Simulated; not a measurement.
Reactions of `[CH3][Al]([CH3])[BH][SiH3]`.

Gas-phase electronic energies from the program, PBE0-D4/def2-TZVP geometries. CBS: MP2 limit from def2 TZ/QZ plus the TZ coupled-cluster correction, frozen cores. This one scheme is used for every species. Functionals use def2-TZVPP. B3LYP here is the variant with VWN-RPA as its local correlation; programs differ in this. def2 core potentials past Kr. For Hf outer-core shells are correlated without core-valence functions, which leaves a few kJ/mol of doubt a bond. Each species was taken in one conformer, which may not be the lowest.

```json
{"reaction": "`[CH3][Al]([CH3])[BH][SiH3]` + H–F → `FB[SiH3]` + `[CH3][AlH][CH3]`", "CCSD(T)/CBS(def2) (eV)": "-1.53"}
{"reaction": "`[CH3][Al]([CH3])[BH][SiH3]` + `C[O][Hf]([NH2])([OH])[OH]` → `C[O][Hf]([NH2])([OH])[O][SiH3]` + `[BH2][Al]([CH3])[CH3]`", "CCSD(T)/CBS(def2) (eV)": "-1.27"}
{"reaction": "`[CH3][Al]([CH3])[BH][SiH3]` + NH₃ → `N[SiH3]` + `[BH2][Al]([CH3])[CH3]`", "CCSD(T)/CBS(def2) (eV)": "?"}
{"reaction": "`[CH3][Al]([CH3])[BH][SiH3]` → `[BH2][Al]([CH3])[CH3]` + `[SiH2]`", "CCSD(T)/CBS(def2) (eV)": "2.41"}
{"reaction": "`[CH3][Al]([CH3])[BH][SiH3]` + `O[Si]1(O)CO1` → `O[Si]1(O[SiH3])CO1` + `[BH2][Al]([CH3])[CH3]`", "CCSD(T)/CBS(def2) (eV)": "-1.10"}
{"reaction": "`[CH3][Al]([CH3])[BH][SiH3]` + `C=N` → `C=NB[SiH3]` + `[CH3][AlH][CH3]`", "CCSD(T)/CBS(def2) (eV)": "?"}
{"reaction": "`[CH3][Al]([CH3])[BH][SiH3]` + H₂ → `[BH2][Al]([CH3])[CH3]` + SiH₄", "CCSD(T)/CBS(def2) (eV)": "-0.24"}
{"reaction": "`[CH3][Al]([CH3])[BH][SiH3]` → `B[SiH2][CH2][AlH][CH3]`", "CCSD(T)/CBS(def2) (eV)": "?"}
{"reaction": "`[CH3][Al]([CH3])[BH][SiH3]` + H₂O → `OB[SiH3]` + `[CH3][AlH][CH3]`", "CCSD(T)/CBS(def2) (eV)": "-1.57"}
{"reaction": "`[CH3][Al]([CH3])[BH][SiH3]` + `C[SiH2]O` → `C[SiH2]OB[SiH3]` + `[CH3][AlH][CH3]`", "CCSD(T)/CBS(def2) (eV)": "-1.59"}
```

(1) Fill in the missing values. (Best estimate.)

Largest T1 diagnostic: 0.017, for `C=NB[SiH3]`.

Results:

(1) Computed: `[CH3][Al]([CH3])[BH][SiH3]` + NH₃ → `N[SiH3]` + `[BH2][Al]([CH3])[CH3]`: -0.46 eV; `[CH3][Al]([CH3])[BH][SiH3]` + `C=N` → `C=NB[SiH3]` + `[CH3][AlH][CH3]`: -1.52 eV; `[CH3][Al]([CH3])[BH][SiH3]` → `B[SiH2][CH2][AlH][CH3]`: -0.24 eV.

Wall-clock times of runs on species here (2 to 16 atoms): PBE0-D4/def2-TZVPP single point (21 runs), 0.05 to 5.5 s each on 2 to 4 threads, plus one NVIDIA H100 GPU for 3 of the runs; PBE0-D4/def2-TZVP vibrational analysis (18 runs), 0.15 s to 3.7 min each on 2 to 4 threads, plus one NVIDIA H100 GPU for 2 of the runs. They ran on various AMD EPYC, Arm Neoverse and Intel Xeon processors (where recorded). Some hosts and some GPUs were shared with other jobs. The program was a development build.
